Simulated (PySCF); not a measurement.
NICS in isomers of C6H7OP.

Definitions: NICS(0) = −σiso at the ring centroid; NICS(1) = −σiso and NICS(1)zz = −σzz at ±1 Å along the ring normal z. Level: GIAO PBE0/pcSseg-1 (PySCF, non-relativistic, gas phase) on the GFN2-xTB geometries, one conformer each. Atom numbers follow the mapped SMILES.

Task: Order these rings by mean NICS(1)zz, lowest (most negative) first (ppm).
A. ring C4–C5–C6–C7–O8 in `[CH3:1]/[CH:2]=[P:3]\[c:4]1[cH:5][cH:6][cH:7][o:8]1`
B. ring C3–C4–O5–C6–P8 in `[CH2:1]=[CH:2][c:3]1[cH:4][o:5][c:6]([CH3:7])[p:8]1`
C. ring C3–P4–C5–O6–C7 in `[CH2:1]=[CH:2][c:3]1[p:4][cH:5][o:6][c:7]1[CH3:8]`
D. ring C4–C5–C6–C7–C8 in `[O:1]=[C:2]=[P:3][C:4]1=[CH:5][CH2:6][CH2:7][CH2:8]1`

Result: A (-25.9), C (-21.9), B (-20.7), D (-3.0).

| SMILES | ring | NICS(0) | NICS(1) | NICS(1)zz | HOMA | rms pucker (Å) | ring atoms with four or more neighbours |
| --- | --- | --- | --- | --- | --- | --- | --- |
| C/C=P\c1ccco1 | 5-membered ring with O; formal bonds all aromatic | -11.4 | -10.2 | -25.9 | 0.51 | 0.00 | 0 |
| C=Cc1pcoc1C | 5-membered ring with O and P; formal bonds all aromatic | -9.9 | -9.9 | -21.9 | 0.45 | 0.00 | 0 |
| C=Cc1coc(C)p1 | 5-membered ring with O and P; formal bonds all aromatic | -9.4 | -9.4 | -20.7 | 0.42 | 0.00 | 0 |
| O=C=PC1=CCCC1 | 5-membered carbocycle; formal bonds 1 double, 4 single | -2.0 | -3.0 | -3.0 | – | 0.08 | 3 |

NICS(0) gives the same order. The isotropic NICS(1) gives the same order. HOMA uses Krygowski's 1993 parameters; it is left out where a ring has a four-coordinate atom, a triple bond, no multiple bond or a kind of bond without parameters. NICS(1) and NICS(1)zz are means over the two faces.

Cost: 4 timed runs behind this (PBE0/pcSseg-1 NMR shielding; inputs of 15 atoms) needed 16 to 65 s of wall time each, on one thread of AMD EPYC 9R45 (where recorded). Some hosts were shared with other jobs.
